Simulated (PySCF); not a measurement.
An unknown is described by computed data only.

Formula: C6H8FNSi.

* Polarisability: 100.1 au [CAM-B3LYP/def2-SVPD]
* 13C NMR: chemical shifts (computed TMS as zero) by class: 167.9 (1 C), 151.1 (1 C), 140.6 (1 C), 131.2 (1 C), 114.2 (1 C), 109.4 (1 C) ppm [GIAO CAM-B3LYP/pcSseg-1]
* Dipole: 3.07 D [CAM-B3LYP/def2-SVPD]
* 1H NMR: chemical shifts (computed TMS as zero) by class: 6.54 (1 H), 6.54 (1 H), 6.39 (1 H), 6.26 (1 H), 6.03 (1 H), 5.74 (1 H), 5.08 (2 H) ppm [GIAO CAM-B3LYP/pcSseg-1]
* UV, first state: lowest singlet excitation: 5.60 eV (222 nm, f = 0.001) [TDDFT CAM-B3LYP/def2-SVPD]
* Rotational structure: rotational constants A, B, C: 2.750, 0.816, 0.740 GHz [PBE0-D3(BJ)/def2-SVP]
* NMR, other nuclei: isotropic shieldings of nuclei other than C and H, by class: 104 (1 N), 350 (1 F), 372 (1 Si) ppm [GIAO CAM-B3LYP/pcSseg-1]
* Valence photoelectron: vertical ionisation energy: 8.33 eV [ΔSCF CAM-B3LYP/def2-SVPD]

Gas-phase values; electronic properties from PySCF, density fitting. Levels stand in brackets. Isolated species at its PBE0-D3(BJ)/def2-SVP geometry (one conformer only). NMR classes are plain means over equivalent atoms (diastereotopic ones count apart unless rotation or inversion swaps them), as if these changed places fast.

Question: Propose a structure and show how it fits.

Answer: Numbering: `[CH2:1]=[CH:2][SiH2:3][n:4]1[cH:5][cH:6][c:7]([F:8])[cH:9]1`. Its formula, C6H8FNSi, gives 4 degrees of unsaturation: 1 ring and 3 π bonds in the structure found (Kekulé form). 6 carbons fall into 6 classes; from least to most shielded: aromatic C–F carbon [C7] (167.9 ppm), terminal =CH2 carbon [C1] (151.1 ppm), alkene CH carbon [C2] (140.6 ppm), aromatic CH next to a ring nitrogen [C5] (131.2 ppm), aromatic CH next to a ring nitrogen [C9] (114.2 ppm), aromatic CH carbon [C6] (109.4 ppm). Hydrogen classes from least to most shielded: 1 H on an aromatic CH next to a ring nitrogen, C5 (6.54 ppm), 1 H on an aromatic CH next to a ring nitrogen, C9 (6.54 ppm), 1 H on a terminal =CH2 carbon, C1 (6.39 ppm), 1 H on an aromatic CH carbon, C6 (6.26 ppm), 1 H on an alkene CH carbon, C2 (6.03 ppm), 1 H on a terminal =CH2 carbon, C1 (5.74 ppm), 2 H on an SiH2 silicon, Si3 (5.08 ppm). The other shieldings belong to: 104 ppm, pyrrole-type nitrogen [N4]; 350 ppm, aryl fluorine [F8]; 372 ppm, SiH2 silicon [Si3]. The first electron is taken from the HOMO, whose largest Löwdin shares are 0.29 on an aromatic CH next to a ring nitrogen, 0.23 on an aromatic CH next to a ring nitrogen, 0.17 on the aromatic C–F carbon and 0.10 on the pyrrole-type nitrogen. The optimised geometry has point group C1 and is an asymmetric top. Structure: `C=C[SiH2]N1C=CC(F)=C1`. The assignments are read from this structure; whether some other isomer fits the data as well wasn't checked.

Shape of the structure used: `[CH2:1]=[CH:2][SiH2:3][n:4]1[cH:5][cH:6][c:7]([F:8])[cH:9]1`: C1–C2–Si3–N4 -4°, C2–Si3–N4–C5 102°.

Wall time of the runs with 17 atoms in the input: CAM-B3LYP/pcSseg-1 NMR shielding, 42 s; PBE0-D3(BJ)/def2-SVP geometry optimisation, 98 s; TDDFT CAM-B3LYP/def2-SVPD, 3.9 min. They ran on one thread of Arm Neoverse V2. The times give a sense of scale, and aren't a controlled comparison. The hosts were shared with other jobs.
